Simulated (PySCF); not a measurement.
**Finite-field polarisability of In⁻ (indium, charge -1)**

[Kr] 4d10 5s2 5p2, high-spin 3P determinant. All numbers are calculated (PySCF 2.14, scalar relativity through the core potential, in def2-TZVPPD with the def2 core potential (28 electrons) (7s5p4d2f, 56 functions)). Frozen: 4s2 4p6 4d10. Energy changes in a uniform field (μhartree):

```tsv
axis	F (au)	HF	MP2	CCSD	CCSD(T)
x	0.0011	-94.883	-88.302	-90.188	-90.100
x	0.0022	-379.411	-353.155	-360.647	-360.292
y	0.00077	-99.761	-90.904	-92.515	-92.050
y	0.00154	-398.921	-363.411	-369.825	-367.947
z	0.00077	-99.761	-90.904	-92.515	-92.050
z	0.00154	-398.921	-363.411	-369.825	-367.947
```

Problem. Derive α along x at CCSD(T) from the two fields.

Solution. With ΔE = −αF²/2 − γF⁴/24, α = −(16 ΔE(F) − ΔE(2F))/(6F²) = 148.9 bohr³.

Problem. And the mean polarisability at each level?

Solution. HF 276.7, MP2 253.1, CCSD 257.8, CCSD(T) 256.7 bohr³.

The polarisability of an anion needs two sets of diffuse s and p functions; this basis lacks them, so these values show the method and not the converged property.
